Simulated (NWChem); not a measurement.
# InH$_{3}$OF$_{2}$; SMILES of its parts O.[F][InH][F]

```xyz
7

In    -0.4485    -0.1689     0.0000
H     -1.7340    -1.2846     0.0000
F      0.2924     0.8434     1.5709
F      0.2924     0.8434    -1.5709
O      1.8311    -0.6851     0.0000
H      1.9003    -0.0696     0.7751
H      1.9003    -0.0696    -0.7751
```
Atoms are numbered in this order, from 1.

Coordinates come from a PBE-D3(BJ)/def2-SVP optimisation. def2 effective core potentials on In; no spin-orbit coupling.

Symmetry labels are those of Cs in the frame above (b1 and b2, or b-type labels, depend on it).

Task: List the 6 lowest vertical singlet excitations from LDA (Slater exchange, VWN5)/def2-SVP with def2 effective core potentials on In, TDA (NWChem).

Result: 
```csv
state,energy (eV),oscillator strength,symmetry,leading excitation (squared amplitude)
S1,5.76,0.029,a',HOMO → LUMO (0.63)
S2,5.77,0.013,a",HOMO−1 → LUMO (0.93)
S3,5.83,0.028,a',HOMO−2 → LUMO (0.62)
S4,5.85,0.001,a",HOMO−3 → LUMO (0.98)
S5,6.42,0.000,a",HOMO−1 → LUMO+1 (0.95)
S6,6.46,0.012,a',HOMO → LUMO+1 (0.79)
```
